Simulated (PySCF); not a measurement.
Match each property card to its molecule.

Structures:
1. `C1[C@@]2([C@H](C(C)([C@H]1CC2)C)O)C`
2. `CO[C@H]1CBCCC1`
3. `C[C](=S)[GeH2][NH][SiH3]`
4. `[H]/N=C/C=C\C=C`

Card P (geometry PBE0-D3(BJ)/def2-SVP):
- Rotational constants A, B, C: 2.987, 0.824, 0.683 GHz
- Static isotropic polarisability (CAM-B3LYP/def2-SVPD): 111.8 au
- Dipole moment (CAM-B3LYP/def2-SVPD): 2.31 D
- Strongest line among the 10 lowest singlet transitions (TDDFT CAM-B3LYP/def2-SVPD): S6 at 6.05 eV (205 nm, f = 0.109)
- Lowest singlet excitation (TDDFT CAM-B3LYP/def2-SVPD): 2.19 eV (567 nm, f = 0.000)
- Isotropic shieldings of nuclei other than C and H, by class (GIAO PBE/pcSseg-1): 250 (1 N), 387 (1 Si), -770 (1 S), 1408 (1 Ge) ppm

Card Q (geometry PBE0-D3(BJ)/def2-SVP):
* Rotational constants A, B, C: 15.177, 1.585, 1.435 GHz
* Static isotropic polarisability (CAM-B3LYP/def2-SVPD): 80.9 au
* Strongest line among the 10 lowest singlet transitions (TDDFT CAM-B3LYP/def2-SVPD): S2 at 5.09 eV (243 nm, f = 0.832)
* Lowest singlet excitation (TDDFT CAM-B3LYP/def2-SVPD): 4.65 eV (266 nm, f = 0.001)
* Dipole moment (CAM-B3LYP/def2-SVPD): 2.52 D
* Vertical ionisation energy (ΔSCF CAM-B3LYP/def2-SVPD): 8.82 eV
* HOMO energy (CAM-B3LYP/def2-SVPD): -8.09 eV

Card R (geometry PBE0-D3(BJ)/def2-SVP):
- Rotational constants A, B, C: 1.525, 1.109, 0.987 GHz
- Static isotropic polarisability (CAM-B3LYP/def2-SVPD): 114.4 au
- 13C chemical shifts (computed TMS as zero) by class (GIAO B3LYP/pcSseg-1): 87.7 (1 C), 51.2 (1 C), 50.8 (1 C), 43.6 (1 C), 40.6 (1 C), 32.4 (1 C), 29.4 (1 C), 27.9 (1 C), 22.0 (1 C), 21.6 (1 C) ppm
- Lowest singlet excitation (TDDFT CAM-B3LYP/def2-SVPD): 6.95 eV (178 nm, f = 0.002)
- HOMO energy (CAM-B3LYP/def2-SVPD): -8.79 eV
- Point group: C1

Card S (geometry PBE0-D3(BJ)/def2-SVP):
- Rotational constants A, B, C: 4.118, 1.353, 1.088 GHz
- Static isotropic polarisability (CAM-B3LYP/def2-SVPD): 87.7 au
- Lowest triplet excitation (Tamm–Dancoff) (TDA CAM-B3LYP/def2-SVPD): 5.32 eV
- HOMO energy (CAM-B3LYP/def2-SVPD): -8.67 eV
- Dipole moment (CAM-B3LYP/def2-SVPD): 0.89 D
- 13C chemical shifts (computed TMS as zero) by class (GIAO PBE0/pcSseg-1): 78.7 (1 C), 55.0 (1 C), 36.8 (1 C), 35.4 (1 C), 30.0 (1 C), 24.1 (1 C) ppm
- Isotropic shieldings of nuclei other than C and H, by class (GIAO PBE0/pcSseg-1): 13 (1 B), 282 (1 O) ppm

Species are written as SMILES; each is one conformer at its optimised geometry, gas phase, non-relativistic unless stated. Electronic properties by PySCF. NMR classes are plain means over equivalent atoms (diastereotopic ones count apart unless rotation or inversion swaps them), as if these changed places fast.

Problem. Which card belongs to which structure?

Solution. P = 3, Q = 4, R = 1, S = 2. What ties each card to its structure:
- 1 (card R), C10H18O, monoisotopic mass 154.1 u, 11 heavy atoms: 10 C in 10 classes; the least shielded carbon (87.7 ppm) is a carbinol carbon (C–OH); an asymmetric top with C = 0.987 GHz; polarisability 114.4 au for 86 electrons, the largest shown.
- 2 (card S), C6H13BO, monoisotopic mass 112.1 u, 8 heavy atoms: 6 C in 6 classes; the least shielded carbon (78.7 ppm) is an sp3 carbon bound to oxygen; an asymmetric top with C = 1.088 GHz; polarisability 87.7 au for 62 electrons; dipole 0.89 D.
- 3 (card P), C2H9GeNSSi, monoisotopic mass 180.9 u, 6 heavy atoms: an asymmetric top with C = 0.683 GHz, the lowest such constant on the cards; polarisability 111.8 au for 90 electrons; dipole 2.31 D.
- 4 (card Q), C5H7N, monoisotopic mass 81.1 u, 6 heavy atoms: an asymmetric top with C = 1.435 GHz, the highest such constant on the cards; polarisability 80.9 au for 44 electrons, the smallest shown; dipole 2.52 D.

Wall-clock times: PBE0/pcSseg-1 NMR shielding (21 atoms), 30 s; PBE/pcSseg-1 NMR shielding (15 atoms), 70 s; B3LYP/pcSseg-1 NMR shielding (29 atoms), 82 s; PBE0-D3(BJ)/def2-SVP geometry optimisation (4 runs, 13 to 29 atoms), 45 s to 7.2 min each; TDDFT CAM-B3LYP/def2-SVPD (4 runs, 13 to 29 atoms), 96 s to 4.7 min each. They ran on one thread of various Arm Neoverse and Intel Xeon processors (where recorded). This isn't a like-for-like benchmark. Some hosts were shared with other jobs, which can slow a run.
